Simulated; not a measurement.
A set of 12 reactions (group exchange), with CCSD(T)/CBS values in kJ/mol:

```
                                                                     reaction      ΔE
                                            `COCBF` + `C=N` → `COCBC=N` + H–F   127.1
    `C=[CH][GaH][Cl]` + `[CH3][SnH2][F]` → `C=C[CH2][SnH2][F]` + `[Cl][GaH2]`    39.7
                              `COB(F)[SiH2]F` + `C=S` → `F[SiH2]C=S` + `COBF`   -34.7
          `[AlH2][SiH2][SiH2][GaH2]` + CH₄ → `C[SiH2][SiH2][AlH2]` + `[GaH3]`    43.6
         `C#COC(C)F` + `[NH2][AlH][NH2]` → `C#[C][Al]([NH2])[NH2]` + `CC(O)F`  -175.7
`[AlH2][SiH2][SiH2][GaH2]` + `[GaH3]` → `[GaH2][GaH2]` + `[AlH2][SiH2][SiH3]`   -13.7
        `[NH2][SnH]([OH])[CH]=O` + `N=CCl` → `N=C(Cl)C=O` + `[NH2][SnH2][OH]`   -18.2
       `[F][Mg][O][SiH3]` + `CC(C)C(C)C` → `C[CH](C)[Mg][F]` + `CC(C)O[SiH3]`   229.5
                      `FB([SiH3])[SeH]` + `COCF` → `COC(F)[SeH]` + `FB[SiH3]`   136.2
                                  `BB[SiH3]` + `CCCCl` → `BBCCCl` + `C[SiH3]`   -42.5
              `[SeH][SiH2][SeH]` + `CC(=N)O` → `N=C(O)[SiH2][SeH]` + `C[SeH]`   123.1
      `N[CH2][Al]([OH])[OH]` + `CCO[SiH3]` → `[OH][Al]([OH])[SiH3]` + `CCOCN`    99.2
```

Gas-phase electronic energies from the program, PBE0-D4/def2-TZVP geometries. CCSD(T)/CBS is the MP2 limit (def2-TZVPP, def2-QZVPP) plus CCSD(T) − MP2 in def2-TZVPP, frozen cores. This one scheme is used for every species. DFT in def2-TZVPP. B3LYP here is the variant with VWN-RPA as its local correlation; programs differ in this. def2 core potentials past Kr. For Ga, Mg, Se, Sn outer-core shells are correlated without core-valence functions, which leaves a few kJ/mol of doubt a bond. Scalar relativity is left out up to krypton. One conformer a species, not always the lowest.

(1) Give the mean, mean absolute and largest difference (level minus CCSD(T)/CBS, kJ/mol) for: r2SCAN-D4, B3LYP-D4, ωB97X-V, ωB97M-V, B2PLYP, PBE, r2SCAN, PBE0, HF/def2-TZVPP, MP2/def2-TZVPP, CCSD/def2-TZVPP, CCSD(T)/def2-TZVPP, HF/def2-QZVPP, CCSD/CBS(def2). (An estimate is asked.)

The largest T1 diagnostic in the set is 0.016, for `C=S` (customary mark 0.02).

CCSD(T)/CBS is a level of theory with its own doubt, and the functionals carry their triple-zeta basis error, so these figures describe this set and don't rank the functionals.

Results:

(1) The calculation gave: 
```tsv
level	mean	mean absolute	largest
r2SCAN-D4	1.2	5.9	13.9
B3LYP-D4	-0.3	5.7	-18.0
ωB97X-V	-0.7	6.5	16.4
ωB97M-V	-1.1	5.1	-12.1
B2PLYP	-0.7	4.0	-12.4
PBE	-1.1	10.8	-34.5
r2SCAN	1.1	6.0	13.7
PBE0	-0.4	8.3	-21.8
HF/def2-TZVPP	-1.0	7.2	23.3
MP2/def2-TZVPP	-0.1	3.8	7.8
CCSD/def2-TZVPP	-0.7	2.6	7.2
CCSD(T)/def2-TZVPP	-0.8	3.0	-6.2
HF/def2-QZVPP	-0.9	7.5	23.3
CCSD/CBS(def2)	0.1	1.3	-2.6
```

Wall-clock times of runs on species here (2 to 20 atoms): PBE0-D4/def2-TZVPP single point (46 runs), 0.15 to 10 s each on 2 to 4 threads, plus one NVIDIA H100 GPU for one of the runs; B97M-V/def2-TZVPP single point (35 runs), 0.45 to 19 s each on 2 to 4 threads, plus one NVIDIA H100 GPU for one of the runs; CCSD(T)/def2-QZVPP single point (8 runs), 0.75 s to 8.8 min each on 2 to 4 threads, plus one NVIDIA H100 GPU for one of the runs; PBE0-D4/def2-TZVP vibrational analysis (34 runs), 1.2 s to 4.6 min each on 2 to 4 threads. They ran on various AMD EPYC, Arm Neoverse and Intel Xeon processors (where recorded). Some hosts and some GPUs were shared, so the times are rough. The program was a development build.
